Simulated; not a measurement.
Results of a calculation; reference values are marked as such.
Species: Po31+. Configuration: [Kr] 4d10 4f7.

Level of theory: Dirac Kohn-Sham, exchange-only PBE, spin-unpolarised, spherical densities, finite nucleus; open shells fill j = l - 1/2 first; Fermi nuclear charge, rms radius 5.5628 fm (a radial shooting solver on a logarithmic mesh with Libxc functionals).

Energy parts (hartree):
part                   energy
total             -21755.1943
kinetic            25606.1513
electron-nucleus  -53142.1582
Hartree             6141.9287
exchange            -361.1161

Orbitals (lengths in bohr, moments of r in powers of bohr; <r^-3> diverges for s and p1/2):
orbital  occ.  eigenvalue (hartree)      <r>  <r^-3>  small-component weight
1s1/2       2             -3458.255  0.01554       -                1.03e-01
2s1/2       2             -655.6152  0.06468       -                2.39e-02
2p1/2       2             -632.0483  0.05291       -                2.40e-02
2p3/2       4             -541.7624  0.06208   25480                2.10e-02
3s1/2       2             -188.2798   0.1677       -                8.13e-03
3p1/2       2             -177.5897   0.1583       -                8.08e-03
3p3/2       4             -157.1878   0.1747    6121                7.20e-03
3d3/2       4             -139.6719   0.1515    1076                7.08e-03
3d5/2       6             -135.3594   0.1565   869.4                6.84e-03
4s1/2       2             -70.89997   0.3582       -                3.05e-03
4p1/2       2             -66.18920   0.3565       -                2.96e-03
4p3/2       4             -60.61951   0.3861    1701                2.66e-03
4d3/2       4             -52.96183   0.3806   283.8                2.49e-03
4d5/2       6             -51.86014   0.3892   225.7                2.41e-03
4f5/2       6             -42.11795   0.3690   56.21                2.13e-03
4f7/2       1             -41.82362   0.3728   53.50                2.10e-03
5s1/2       0             -35.92089   0.6686       -                1.31e-03
5p1/2       0             -33.86137   0.6804       -                1.26e-03
5p3/2       0             -31.93495   0.7213   603.8                1.18e-03

The highest occupied level is 4f7/2 at -1138.1 eV. Summed over all electrons, <r^2> = 4.639 bohr^2, which gives a Langevin (diamagnetic) susceptibility term of -3.67 x 10^-6 cm^3/mol. For comparison, the ionisation energy in NIST's Atomic Spectra Database is 1180 eV (theoretical). In exact Kohn-Sham theory the highest level is minus the ionisation energy; the functional's error, spin-orbit coupling or QED terms that a run lacks, the filling of open shells and the uncertainty of a tabulated value can all part the two. The density falls to 0.001 e/bohr^3 at r = 1.15 bohr. The electron density at the nucleus is 3.212e+06 e/bohr^3.

Beside tabulated values, note that spin-unpolarised runs miss the spin-polarisation part of the exchange energy of open shells.

Timing: the calculation behind this took 0.1 s on one thread (processor not recorded).
